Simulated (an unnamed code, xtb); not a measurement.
One start, two levels: AlBCl4, start arrangement: two monomers face to face.

```xyz
6

Al    -0.4713    -0.9990    -1.0515
B      0.4713     0.9990     1.0515
Cl    -0.5890     0.6416    -2.5573
Cl    -0.3536    -2.6395     0.4544
Cl    -1.2950     1.3194     1.5386
Cl     2.2375     0.6785     0.5643
```
Charge 0, spin multiplicity 1.

With GFN2-xTB (xtb 6.7.1) the first stationary point (first-order saddle, 25i cm⁻¹; C2v, probably held by the symmetry of the start) lies 392.4 kJ/mol below the start; after following the imaginary mode down by a further 10.96 kJ/mol, the atoms rearrange to a network that is planar, 5 bonds (1 Al with 3 neighbours, 1 B with 3 neighbours, 4 Cl with 1 neighbour), SMILES Cl[B](Cl)[Al]([Cl])[Cl]; point group C2v.

Problem. What does PBE0-D3(BJ)/def2-TZVP, restricted as run in the unnamed code give from the same start?

Solution. The same connectivity: the first stationary point (very flat minimum (lowest mode 8 cm⁻¹; its symmetry is not resolved)) lies 543.3 kJ/mol below the start; the atoms rearrange to a network that is three-dimensional, 5 bonds (1 Al with 3 neighbours, 1 B with 3 neighbours, 4 Cl with 1 neighbour), SMILES Cl[B](Cl)[Al]([Cl])[Cl]; point group C2v.
Bonds (Å): Al1–B2 2.112, Al1–Cl3 2.087, Al1–Cl4 2.087, B2–Cl5 1.745, B2–Cl6 1.745; angles (°): B2–Al1–Cl3 120.9, B2–Al1–Cl4 120.9, Cl3–Al1–Cl4 118.2, Al1–B2–Cl5 120.9, Al1–B2–Cl6 120.9, Cl5–B2–Cl6 118.3.  Bonds are judged by distance (1.2 times the sum of covalent radii, 1.32 for bridging hydrogen, 1.5 where pieces are held stiffly; atoms across a flat four-ring of two O, N, S or halogen bridges, and doubly bridged s-block atoms, are not joined).
